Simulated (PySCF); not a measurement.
## $^{29}$Si chemical shifts

PySCF calculation with GFN2-xTB structure and GIAO PBE0/pcSseg-1 shieldings; relativity neglected, in vacuum, one averaged value for each set of equivalent atoms, single conformer.

Shieldings were converted by a linear fit to measured shifts: $^{29}$Si: δ = 279.94 − 0.822σ (rms 8.9 ppm, 72 shifts, 25.8 ppm with the 6 outliers that the fit left out vs TMS, solution or neat liquid). Occasional misses reach two or three times the rms, and more in compound classes unlike the fitted ones.

Q: Give the $^{29}$Si shifts of `C=CO[Si@](O)([SiH3])CC`, `CCC[SiH2]C`, `N#C[C@H]([SiH3])CO[SiH3]`, `C[SiH2][Si@@H](C)[SiH2]N`, `C=N[Si@H]1CC[SiH2]O1`, `N#C[Si@H](C=O)/C=C\C(=O)O`.

A: 
```json
{"compound": "[CH2:1]=[CH:2][O:3][Si@:4]([OH:5])([SiH3:6])[CH2:7][CH3:8]", "environment": "Si4: silicon bonded to C, 2 O, Si", "δ (ppm)": "-5.0"}
{"compound": "[CH2:1]=[CH:2][O:3][Si@:4]([OH:5])([SiH3:6])[CH2:7][CH3:8]", "environment": "Si6: silicon bonded to Si, 3 H", "δ (ppm)": "-109.9"}
{"compound": "CCC[SiH2]C", "environment": "silicon bonded to 2 C, 2 H", "δ (ppm)": "-41.9"}
{"compound": "[N:1]#[C:2][C@H:3]([SiH3:4])[CH2:5][O:6][SiH3:7]", "environment": "Si7: silicon bonded to O, 3 H", "δ (ppm)": "-35.3"}
{"compound": "[N:1]#[C:2][C@H:3]([SiH3:4])[CH2:5][O:6][SiH3:7]", "environment": "Si4: silicon bonded to C, 3 H", "δ (ppm)": "-63.1"}
{"compound": "[CH3:1][SiH2:2][Si@@H:3]([CH3:4])[SiH2:5][NH2:6]", "environment": "Si5: silicon bonded to N, Si, 2 H", "δ (ppm)": "-44.3"}
{"compound": "[CH3:1][SiH2:2][Si@@H:3]([CH3:4])[SiH2:5][NH2:6]", "environment": "Si2: silicon bonded to C, Si, 2 H", "δ (ppm)": "-66.6"}
{"compound": "[CH3:1][SiH2:2][Si@@H:3]([CH3:4])[SiH2:5][NH2:6]", "environment": "Si3: silicon bonded to C, 2 Si, H", "δ (ppm)": "-80.9"}
{"compound": "[CH2:1]=[N:2][Si@H:3]1[CH2:4][CH2:5][SiH2:6][O:7]1", "environment": "Si3: silicon bonded to C, N, O, H, in a 5-membered ring", "δ (ppm)": "-9.9"}
{"compound": "[CH2:1]=[N:2][Si@H:3]1[CH2:4][CH2:5][SiH2:6][O:7]1", "environment": "Si6: silicon bonded to C, O, 2 H, in a 5-membered ring", "δ (ppm)": "-10.8"}
{"compound": "N#C[Si@H](C=O)/C=C\\C(=O)O", "environment": "silicon bonded to 3 C, H", "δ (ppm)": "-80.2"}
```

Time and hardware: 6 timed runs behind this (PBE0/pcSseg-1 NMR shielding; inputs of 15 to 20 atoms) took 19 s to 2 min of wall time each (median 63 s), on one thread of various Arm Neoverse and Intel Xeon processors. The hosts were shared with other jobs.
